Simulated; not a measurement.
A nudged elastic band was laid between two geometries of C$_{3}$H$_{9}$BOSi (15 atoms, charge 0, multiplicity 1).

Level of theory: RKS PBE-D4/STO-3G.

| Property | Result |
| --- | --- |
| movable images | 5 |
| climbing image | yes |
| spring | 5.0 eV/Å² |
| optimiser | quadratic models (default) |
| start path | IDPP |
| force threshold | 0.05 eV/Å |
| iteration limit | 60 |
| end points | relaxed |

First end point:

```xyz
15
Properties=species:S:1:pos:R:3
B -0.605 -2.200 1.186
C -0.909 -0.895 0.448
C 0.003 -0.056 -0.157
C 1.517 -0.311 -0.154
Si -0.562 1.533 -1.030
O 0.149 2.940 -0.315
H -1.492 -2.845 1.625
H 0.497 -2.591 1.336
H -1.969 -0.577 0.363
H 1.881 -0.441 -1.195
H 2.049 0.570 0.262
H 1.791 -1.205 0.432
H -0.080 1.536 -2.405
H -2.026 1.544 -0.999
H -0.267 2.948 0.632
```

Last end point:

```xyz
15
Properties=species:S:1:pos:R:3
B -0.694 -2.439 0.433
C -0.947 -0.964 0.120
C 0.005 -0.005 -0.162
C 1.513 -0.291 -0.178
Si -0.494 1.790 -0.532
O 0.236 2.891 0.587
H -1.608 -3.168 0.601
H 0.397 -2.881 0.515
H -1.997 -0.607 0.094
H 1.748 -1.321 0.142
H 1.916 -0.138 -1.202
H 2.043 0.425 0.484
H 0.027 2.188 -1.833
H -1.958 1.840 -0.524
H -0.209 2.630 1.484
```

Which bonds break or form, and what moves?

No bond is made or broken. The dihedral Si5–C3–C4–H12 goes from 176 to 52°. The two ends are copies of one structure, up to a mirror image or an exchange of like atoms.

What energy profile does the band end with?

The run converged. The highest image is number 3 of 0 to 6, 0.059 eV above the ends, which have the same energy within 2 meV. A vibrational analysis at the climbing image gives one clearly imaginary mode, 162i cm⁻¹: a first-order saddle point. Limits of this set-up: minimal basis.

```csv
image,path coordinate (Å),energy (eV),dihedral Si5–C3–C4–H12 (°)
0,0.00,0.000,176
1,0.61,0.013,157
2,1.22,0.044,137
3,1.83,0.059,116
4,2.46,0.041,94
5,3.09,0.012,73
6,3.72,0.000,52
```

What is the geometry of the highest image?


```xyz
15
Properties=species:S:1:pos:R:3
B -0.658 -2.411 0.512
C -0.943 -0.954 0.145
C 0.001 0.002 -0.171
C 1.515 -0.297 -0.166
Si -0.519 1.775 -0.599
O 0.194 2.929 0.478
H -1.551 -3.149 0.738
H 0.446 -2.822 0.573
H -1.997 -0.610 0.113
H 1.754 -1.150 -0.830
H 2.102 0.579 -0.499
H 1.859 -0.571 0.852
H -0.003 2.134 -1.913
H -1.983 1.807 -0.592
H -0.238 2.687 1.386
```

What are the harmonic wavenumbers there?

162i, 28, 122, 199, 225, 237, 291, 330, 413, 485, 629, 667, 795, 824, 912, 943, 965, 1034, 1042, 1071, 1085, 1127, 1210, 1247, 1395, 1448, 1514, 1625, 1631, 1665, 2537, 2614, 2913, 3050, 3237, 3317, 3389, 3409, 3595 cm⁻¹.

The run took 86 s on 1 thread of Arm Neoverse V2, with other jobs on the host, peak memory 0.11 GiB.
